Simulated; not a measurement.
Reaction (redistribution): `BrB(Br)Br` + `C[O][Ga]([F])[F]` → `COB(Br)Br` + `[F][Ga]([F])[Br]`

Gas-phase electronic energies from the program, PBE0-D4/def2-TZVP geometries. CCSD(T)/CBS is the MP2 limit (def2-TZVPP, def2-QZVPP) plus CCSD(T) − MP2 in def2-TZVPP, frozen cores. Functionals use def2-TZVPP. B3LYP here is the variant with VWN-RPA as its local correlation; programs differ in this. For Br, Ga outer-core shells are correlated without core-valence functions, which leaves a few kJ/mol of doubt a bond. Scalar relativity is left out up to krypton. One conformer a species, not always the lowest.

```tsv
level	ΔE (kcal/mol)	difference from CCSD(T)/CBS
LDA (SPW92)	-35.0	-1.5
r2SCAN-D4	-34.7	-1.2
B3LYP-D4	-35.4	-1.9
ωB97M-V	-36.0	-2.5
PBE	-33.3	0.2
BLYP	-34.1	-0.6
B3LYP	-35.7	-2.2
HF/def2-SVP	-40.7	-7.2
HF/def2-TZVPP	-40.2	-6.7
MP2/CBS(def2)	-32.0	1.5
CCSD(T)/CBS	-33.5	0
```

Largest T1 diagnostic among the species: 0.014.

In def2-TZVPP, CCSD(T) changes the Hartree–Fock value by +6.8 kcal/mol (the triples alone add +0.8 kcal/mol) and MP2 changes it by +8.2 kcal/mol. From BLYP to BHLYP (50 % exact exchange), in def2-TZVPP and without D4, ΔE moves by −3.9 kcal/mol. At CCSD(T), def2-SVP lies −1.9 kcal/mol from the extrapolated value and def2-TZVPP +0.1 kcal/mol.

CCSD(T)/CBS has its own doubt, a few kJ/mol and more with outer-core shells, so smaller differences from it don't rank the levels.

Wall-clock times of runs on species here (4 to 8 atoms): PBE0-D4/def2-TZVPP single point (4 runs), 2.2 to 7 s each; CCSD(T)/def2-SVP single point (4 runs), 3.2 to 17 s each; MP2/def2-QZVPP single point (4 runs), 13 to 46 s each; PBE0-D4/def2-TZVP vibrational analysis (4 runs), 22 s to 5.2 min each. They ran on 2 to 4 threads of Arm Neoverse V1 (where recorded). Some hosts were shared, and the program was a development build.
